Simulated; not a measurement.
Coupled-cluster diagnostics for Ag(pzH)(SiH3) (C₃H₇AgN₂Si).

Geometry of the singlet (PBE-D4/def2-SVP):

```xyz
14

Ag    0.615    1.349    0.335
C     0.459   -1.706   -0.838
C    -0.445   -2.785   -0.967
C    -1.626   -2.331   -0.383
N    -0.126   -0.667   -0.220
N    -1.384   -1.065    0.046
Si    1.333    3.533    0.963
H     1.504   -1.626   -1.161
H    -0.264   -3.764   -1.423
H    -2.603   -2.807   -0.244
H    -2.019   -0.422    0.521
H     2.760    3.848    0.558
H     1.291    3.792    2.456
H     0.506    4.651    0.358
```

In the def2 sets Ag takes a core potential; there is no spin–orbit coupling. Correlated methods freeze 10 core orbitals; core or outer-core shells of Ag are correlated, in sets that lack core-valence functions. No other spin state of charge 0 was run.

(1) Estimate the CCSD(T) correlation energy, the shares of MP2 and (T), T1 and the reference's ⟨S²⟩ for: charge 0, singlet, own geometry in def2-SVP; and the rough time on 4 threads of Arm Neoverse V1 on a shared host.

Results:

(1) 
```json
{"state": "charge 0, singlet, own geometry", "basis": "def2-SVP", "correlation (eV)": "-34.753", "MP2 share (%)": "94.2", "(T) share (%)": "3.7", "T1": "0.016", "⟨S²⟩ (pure)": "0.00 (0.00)", "wall time": "79 s", "remarks": "test for broken spin undecided"}
```
Customary marks for T1 are 0.02 (closed shells), 0.045 (open shells) and about 0.05 (3d metals). T1 stays under 0.02 throughout.
